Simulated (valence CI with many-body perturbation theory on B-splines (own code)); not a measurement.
# Sensitivity of CI+MBPT for Lr³⁸⁺

Calculated by valence CI with perturbative core correlation (CI+MBPT): five valence electrons over a frozen Dirac-Fock core [Kr] 4d10 4f14, radial functions for each j: 6 s, 6 p, 5 d, 3 f, 1 g, with the one-electron correlation potential Σ1 (screened to all orders), the two-electron term Σ2, the three-electron term Σ3, Breit, model QED; selected single and double excitations, second order for the rest, scaled by the run's own slope (own B-spline code, finite nucleus).

The last digits are not significant, and no measured levels were compared; by estimate large intervals hold to a few tenths of a per cent, small ones and those within an open d or f shell to about a per cent. The list stops below the first excitations out of the core.

The reference run has the lowest level (5s^2 5p1/2^2 5p3/2) J=3/2 and an ionisation energy of 1397.94 eV. Its largest variational space holds 10000 state functions.

Levels are named by their leading jj configuration (3d3/2^4 stands for four electrons in 3d with j = 3/2), which in mixed levels can hold well under half, so a name can repeat and another be missing.

```json
{"Level": "(5s^2 5p1/2^2 5d3/2) J=3/2", "Reference (cm⁻¹)": "1126970", "Shift (cm⁻¹)": "+4.7"}
{"Level": "(5s^2 5p1/2 5p3/2^2) J=3/2", "Reference (cm⁻¹)": "1173480", "Shift (cm⁻¹)": "+1476"}
{"Level": "(5s^2 5p1/2 5p3/2^2) J=5/2", "Reference (cm⁻¹)": "1205430", "Shift (cm⁻¹)": "+1475"}
{"Level": "(5s^2 5p1/2 5p3/2^2) J=1/2", "Reference (cm⁻¹)": "1247860", "Shift (cm⁻¹)": "+1475"}
{"Level": "(5s^2 5p1/2^2 5d5/2) J=5/2", "Reference (cm⁻¹)": "1381650", "Shift (cm⁻¹)": "+20"}
{"Level": "(5s 5p1/2^2 5p3/2^2) J=5/2", "Reference (cm⁻¹)": "1912100", "Shift (cm⁻¹)": "+3065"}
{"Level": "(5s 5p1/2^2 5p3/2^2) J=1/2", "Reference (cm⁻¹)": "2003440", "Shift (cm⁻¹)": "+3061"}
{"Level": "(5s 5p1/2^2 5p3/2^2) J=3/2", "Reference (cm⁻¹)": "2011010", "Shift (cm⁻¹)": "+3025"}
```

The ionisation energy moves by -0.0082 eV.

Task: Which of these changes was made?
A. QED terms on → off; screening of Σ1 on → off
B. shift of the energy in Σ1 (hartree) 0 → 20.544
C. Breit term on → off; QED terms on → off

Result: B. shift of the energy in Σ1 (hartree) 0 → 20.544.

Timing: 4 timed runs behind this took 40 to 42 s of wall time each, on one thread of AMD EPYC 9R45 (Zen 5). The hosts were shared, so the times are rough.
